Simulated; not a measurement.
The numbers below are computed, except where a source is named.
Exchange energies: the exact (Fock) value of the Kohn-Sham orbitals and density-functional approximations, in hartree. Species: I2+ [Kr] 4d10 5s2 5p3; C2+ [He] 2s2. Level of theory: non-relativistic Kohn-Sham, exchange-only B88, spin-polarised, spherical densities, point nucleus (a radial shooting solver on a logarithmic mesh with Libxc functionals). Every spin shell is full or empty, so the densities are truly spherical. Functionals are evaluated on that one density, not self-consistently.

functional,I2+,C2+
exact,-173.355,-4.30470
LDA,-165.10,-3.7522
RPBE,-172.92,-4.3314
OPTX,-175.58,-4.3047
WC,-171.88,-4.1751
AM05,-165.65,-3.8691
EV93,-172.77,-4.5046
TPSS,-172.80,-4.3265
revTPSS,-171.73,-4.3176
r2SCAN,-173.14,-4.2883
TASK,-169.53,-4.1880
MVS,-173.46,-4.2816

Timing: of two timed runs behind this, the shorter took 0.07 s of wall time and the longer 0.19 s, on one thread (processor not recorded).
